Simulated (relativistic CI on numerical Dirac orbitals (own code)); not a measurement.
**Electric-dipole lines of Rn⁷⁵⁺**

Method of calculation: Dirac-Coulomb-Breit CI, separate exchange-only KLI orbitals for each configuration, QED by a radiative potential, unscaled Slater integrals (own radial code, finite nucleus).

CI space (outside the closed core [Ne]): 3s, 3p, 3d, 4s, 4p, 4d, 4f, 5s, 5p, 5d, 5f, 5g, 6s, 6p, 6d. Levels of other configurations are missing.

| λ vac (Å) | Lower | Upper | A (s⁻¹) | E lower (10³ cm⁻¹) | E upper (10³ cm⁻¹) |
| --- | --- | --- | --- | --- | --- |
| 2.1001 | 3d 2D_3/2 [4] | 5f 2F°_5/2 [18] | 1.63e+14 | 9676.6 | 57292.6 |
| 2.1558 | 3d 2D_5/2 [5] | 5f 2F°_7/2 [19] | 1.63e+14 | 11041.2 | 57426.7 |
| 2.4829 | 3p 2P°_1/2 [2] | 4d 2D_3/2 [9] | 1.72e+14 | 1646.1 | 41921.7 |
| 2.8862 | 3p 2P°_3/2 [3] | 4d 2D_5/2 [10] | 2.32e+14 | 7863.3 | 42511.1 |
| 3.0136 | 3d 2D_3/2 [4] | 4f 2F°_5/2 [11] | 4.60e+14 | 9676.6 | 42860.0 |
| 3.1173 | 3d 2D_5/2 [5] | 4f 2F°_7/2 [12] | 4.73e+14 | 11041.2 | 43120.6 |
| 6.2955 | 4p 2P°_3/2 [8] | 5d 2D_5/2 [17] | 4.56e+13 | 41234.6 | 57119.0 |
| 6.5058 | 4d 2D_3/2 [9] | 5f 2F°_5/2 [18] | 8.10e+13 | 41921.7 | 57292.6 |
| 6.7044 | 4d 2D_5/2 [10] | 5f 2F°_7/2 [19] | 8.60e+13 | 42511.1 | 57426.7 |
| 6.8538 | 4f 2F°_5/2 [11] | 5g 2G_7/2 [20] | 1.40e+14 | 42860.0 | 57450.4 |
| 6.9401 | 4f 2F°_7/2 [12] | 5g 2G_9/2 [21] | 1.42e+14 | 43120.6 | 57529.6 |
| 11.669 | 5p 2P°_3/2 [15] | 6d 2D_5/2 [26] | 1.31e+13 | 56479.5 | 65048.9 |
| 12.453 | 3p 2P°_1/2 [2] | 3d 2D_3/2 [4] | 5.60e+12 | 1646.1 | 9676.6 |
| 12.717 | 3s 2S_1/2 [1] | 3p 2P°_3/2 [3] | 7.43e+12 | 0.0 | 7863.3 |
| 30.921 | 4p 2P°_1/2 [7] | 4d 2D_3/2 [9] | 1.57e+12 | 38687.6 | 41921.7 |
| 31.028 | 4s 2S_1/2 [6] | 4p 2P°_3/2 [8] | 1.77e+12 | 38011.7 | 41234.6 |
| 61.852 | 5s 2S_1/2 [13] | 5p 2P°_3/2 [15] | 5.72e+11 | 54862.7 | 56479.5 |
| 61.919 | 5p 2P°_1/2 [14] | 5d 2D_3/2 [16] | 5.37e+11 | 55200.4 | 56815.4 |
| 108.49 | 6s 2S_1/2 [22] | 6p 2P°_3/2 [24] | 2.26e+11 | 63761.8 | 64683.6 |
| 108.76 | 6p 2P°_1/2 [23] | 6d 2D_3/2 [25] | 2.18e+11 | 63953.5 | 64873.0 |

Terms are leading LS components. Brackets give the number of a level in order of energy, since labels repeat. The list gives strong lines, with weight on those to low levels, without lines whose two gauges differ by over a factor of 2.5. Levels whose partners in the same complex of configurations lie outside the list can be far off, and so can their lines. Rates are taken at the computed energies, electric ones in the length gauge.

At this charge energies of transitions that change n are usually good to better than 1 %, and those within a shell (Δn = 0) to a few per cent.

The calculation behind this took 0.92 s of wall time on one thread (processor not recorded).
